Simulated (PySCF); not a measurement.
**A survey of ²⁹Si NMR shifts**

Level of theory: coordinates at the GFN2-xTB level, GIAO PBE0/pcSseg-1 shieldings, in PySCF 2.14.0 with density-fitted response routines (rapidly exchanging positions averaged, no solvent, one conformer, non-relativistic Hamiltonian).

Shieldings were converted by a linear fit to measured shifts: ²⁹Si: δ = 279.94 − 0.822σ (rms 8.9 ppm, 72 shifts, 25.8 ppm with the 6 outliers that the fit left out vs TMS, solution or neat liquid). A few per cent of atoms miss by over 2 rms, more outside the fitted compound classes.

Question: Give the ²⁹Si shifts of `CN[Si@H](S)N([SiH3])[SiH3]`, `Cl[SiH2]C1CCC1`, `[SiH3][C@H]1C[C@H](Cl)C1`, `Cc1sccc1/C=C\O[SiH3]`, `C1C[SiH2][Si@@H](C2CC2)C1`.

Answer: 
```
                                                        compound                                              environment  δ (ppm)
            [CH3:1][NH:2][Si@H:3]([SH:4])[N:5]([SiH3:6])[SiH3:7]                         Si3: silicon bonded to 2 N, S, H    -16.4
            [CH3:1][NH:2][Si@H:3]([SH:4])[N:5]([SiH3:6])[SiH3:7]                     Si6/7: silicon bonded to N, 3 H (×2)    -48.1
                                                  Cl[SiH2]C1CCC1                             silicon bonded to C, Cl, 2 H    -16.8
                                        [SiH3][C@H]1C[C@H](Cl)C1                                 silicon bonded to C, 3 H    -59.5
                                            Cc1sccc1/C=C\O[SiH3]                                 silicon bonded to O, 3 H    -38.0
[CH2:1]1[CH2:2][SiH2:3][Si@@H:4]([CH:5]2[CH2:6][CH2:7]2)[CH2:8]1  Si4: silicon bonded to 2 C, Si, H, in a 5-membered ring    -19.9
[CH2:1]1[CH2:2][SiH2:3][Si@@H:4]([CH:5]2[CH2:6][CH2:7]2)[CH2:8]1  Si3: silicon bonded to C, Si, 2 H, in a 5-membered ring    -70.6
```

Question: Order these by ²⁹Si shift, lowest first.
A. [SiH2]1[SiH2][SiH2][SiH2]1
B. CC#C/C=C\[Si@H]1OCCS1
C. C=C1C(=C)C(C[SiH3])=C1C=O
D. CSc1ccccc1O[SiH3]
E. C=C1C=C/C1=C/S[SiH2]OC

Answer: A (-83.0 ppm, silicon bonded to 2 Si, 2 H, in a 4-membered ring), C (-64.2 ppm, silicon bonded to C, 3 H), D (-42.9 ppm, silicon bonded to O, 3 H), E (-21.1 ppm, silicon bonded to O, S, 2 H), B (-2.3 ppm, silicon bonded to C, O, S, H, in a 5-membered ring).

Cost: 10 timed runs behind this (PBE0/pcSseg-1 NMR shielding; inputs of 12 to 22 atoms) took 12 s to 2.7 min of wall time each (median 52 s), on one thread of various Arm Neoverse and Intel Xeon processors (where recorded). Some hosts were shared with other jobs.
